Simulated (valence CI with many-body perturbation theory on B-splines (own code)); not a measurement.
The numbers below are computed, except where a source is named.
# Level structure of Md60+

Level of theory: configuration interaction combined with many-body perturbation theory (CI+MBPT): five valence electrons over a frozen Dirac-Fock core [Kr], a basis of 7 s, 7 p, 8 d, 6 f, 4 g, 1 h functions for each j, with the one-electron correlation potential Σ1 (screened to all orders), the two-electron term Σ2, the three-electron term Σ3, Breit, model QED; selected single and double excitations, second order for the rest (own B-spline code, finite nucleus).

The last digits are not significant, and no measured levels were compared; by estimate large intervals hold to a few tenths of a per cent, small ones and those within an open d or f shell to about a per cent. The list stops below the first excitations out of the core. Only levels of the ground parity were solved; by the run's estimate the other parity begins above the list, which can be wrong where configurations are misplaced.

Levels 1 to 27 of 27, with energies above the lowest level, (4d3/2^4 4d5/2) J=5/2. "Leading %" is the weight of the configuration and term that name the level; weights of strongly mixed levels are sums over their largest components and can fall short. In the jj column 3d3/2^4 stands for four electrons in 3d with j = 3/2.

```csv
No.,Configuration,Term,J,E (eV),Leading %,Leading jj,Second component
1,4d⁵,²D,5/2,0.00,28,4d3/2^4 4d5/2 (99 %),22 % 4d⁵ ⁴P
2,4d⁵,⁶S,5/2,84.61,29,4d3/2^3 4d5/2^2 (99 %),24 % 4d⁵ ⁴P
3,4d⁵,⁴G,7/2,91.37,29,4d3/2^3 4d5/2^2 (100 %),26 % 4d⁵ ²F
4,4d⁵,⁴D,3/2,92.52,37,4d3/2^3 4d5/2^2 (99 %),25 % 4d⁵ ⁴P
5,4d⁵,²H,11/2,92.73,47,4d3/2^3 4d5/2^2 (100 %),27 % 4d⁵ ⁴G
6,4d⁵,²G,9/2,95.88,37,4d3/2^3 4d5/2^2 (99 %),23 % 4d⁵ ⁴F
7,4d⁵,²D,5/2,98.28,41,4d3/2^3 4d5/2^2 (99 %),22 % 4d⁵ ²F
8,4d⁵,²F,7/2,100.60,40,4d3/2^3 4d5/2^2 (99 %),38 % 4d⁵ ²G
9,4d⁵,²S,1/2,101.22,37,4d3/2^3 4d5/2^2 (98 %),31 % 4d⁵ ⁴P
10,4d⁵,²D,3/2,112.16,67,4d3/2^3 4d5/2^2 (98 %),15 % 4d⁵ ⁴F
11,4d⁵,⁶S,5/2,175.10,40,4d3/2^2 4d5/2^3 (98 %),25 % 4d⁵ ⁴G
12,4d⁵,⁴D,7/2,180.77,52,4d3/2^2 4d5/2^3 (100 %),43 % 4d⁵ ⁴G
13,4d⁵,⁴G,11/2,181.50,51,4d3/2^2 4d5/2^3 (100 %),48 % 4d⁵ ²I
14,4d⁵,⁴G,9/2,182.43,66,4d3/2^2 4d5/2^3 (99 %),34 % 4d⁵ ²G
15,4d⁵,²I,13/2,185.04,100,4d3/2^2 4d5/2^3 (100 %),
16,4d⁵,⁴D,1/2,185.06,79,4d3/2^2 4d5/2^3 (99 %),19 % 4d⁵ ²S
17,4d⁵,⁴P,3/2,186.23,54,4d3/2^2 4d5/2^3 (99 %),36 % 4d⁵ ⁴F
18,4d⁵,²F,5/2,186.66,42,4d3/2^2 4d5/2^3 (99 %),34 % 4d⁵ ⁴D
19,4d⁵,²H,9/2,190.30,52,4d3/2^2 4d5/2^3 (100 %),47 % 4d⁵ ⁴F
20,4d⁵,²G,7/2,191.57,61,4d3/2^2 4d5/2^3 (100 %),36 % 4d⁵ ²F
21,4d⁵,²D,3/2,192.44,81,4d3/2^2 4d5/2^3 (98 %),18 % 4d⁵ ⁴D
22,4d⁵,⁴F,5/2,192.50,66,4d3/2^2 4d5/2^3 (99 %),26 % 4d⁵ ²D
23,4d⁵,⁴P,1/2,196.38,51,4d3/2^2 4d5/2^3 (97 %),45 % 4d⁵ ²P
24,4d⁵,²G,7/2,196.87,49,4d3/2^2 4d5/2^3 (99 %),31 % 4d⁵ ²F
25,4d⁵,²G,9/2,202.03,81,4d3/2^2 4d5/2^3 (99 %),9 % 4d⁵ ²H
26,4d⁵,²P,3/2,210.35,74,4d3/2^2 4d5/2^3 (99 %),23 % 4d⁵ ²D
27,4d⁵,²D,5/2,213.44,83,4d3/2^2 4d5/2^3 (99 %),9 % 4d⁵ ²F
```

The ionisation energy to 4d⁴ ³P0 of the next ion comes out as 3928.3 eV (NIST: 3926 ± 10 eV (theoretical)). All 27 levels together are meant to be complete up to 214.89 eV.

Run time: the run behind this needed 2.7 min (wall time) on one thread of Intel Xeon 6975P-C (Granite Rapids). The host was shared with other jobs, which can slow a run.
